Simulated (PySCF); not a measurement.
# Telling isomers of C8H10 apart by NMR

- PBE0/pcSseg-1 with gauge-including orbitals
- structure optimised with GFN2-xTB
- run in PySCF 2.14.0 with density-fitted response routines
- in vacuum, one conformer, relativity neglected, averaged over atoms made equivalent by symmetry, fast rotation or ring inversion

Chemical shifts δ = σref − σ; TMS for $^{1}$H and $^{13}$C, all at this level. Where no couplings were computed, multiplicities follow the n + 1 count of equivalent neighbours, and m marks all less simple cases (inequivalent or close neighbours, rings, F or P nearby). Shifts are as computed. Against solution values, carbons near 30 ppm lie about +3 ppm off and those near 130 ppm about +5 ppm. Of 1211 compounds with measured shifts, 218 miss one by over three times the rms of a fit or turn the order of signals round; such compounds aren't used in these exercises.

(1) Tabulate the signals of `C=C1C=C(C)/C1=C\C`, `C#C[C@@H]1CC[C@@H]2C[C@@H]21` and their relative energies.

(2) What is the quickest way to tell C=C1C=C(C)/C1=C\C from C#C[C@@H]1CC[C@@H]2C[C@@H]21?

Answers

(1) 
| SMILES | carbon types | δC | δH | E rel. (kcal/mol) |
| --- | --- | --- | --- | --- |
| C=C1C=C(C)/C1=C\C | 3×C 2×CH 1×CH2 2×CH3 | 166.0, 154.9, 149.1, 148.2, 113.2, 95.3, 18.3, 16.6 | 6.92 (s, 1H), 5.47 (q, 1H), 4.77 (m, 1H), 4.72 (m, 1H), 2.28 (s, 3H), 1.96 (d, 3H) | 0.0 |
| C#C[C@@H]1CC[C@@H]2C[C@@H]21 | 1×C 4×CH 3×CH2 | 92.3, 74.5, 33.3, 32.7, 31.8, 26.7, 22.3, 7.2 | 2.92 (m, 1H), 1.92 (m, 1H), 1.90 (m, 1H), 1.88 (m, 1H), 1.48 (m, 1H), 1.46 (d, 1H), 1.37 (m, 1H), 1.31 (m, 1H), 0.39 (m, 1H), 0.38 (m, 1H) | 4.5 |

Energies are electronic energies at PBE0/pcSseg-1 on these geometries, without zero-point or thermal terms, each for the one conformer computed, which needn't be the lowest.

(2) Both give the same number of carbon signals, but DEPT or the intensities differ. The first has a fully substituted alkene carbon (C) at 166.0 ppm, the second a propargylic sp3 CH at 33.3 ppm. Their most deshielded carbons lie at 166.0 and 92.3 ppm. In the proton spectra the most deshielded non-exchanging signals are 6.92 (s, 1H) and 2.92 (m, 1H).

Time and hardware: of two timed runs behind this (PBE0/pcSseg-1 NMR shielding; inputs of 18 atoms), the shorter needed 28 s of wall time and the longer 77 s, on one thread (processor not recorded).
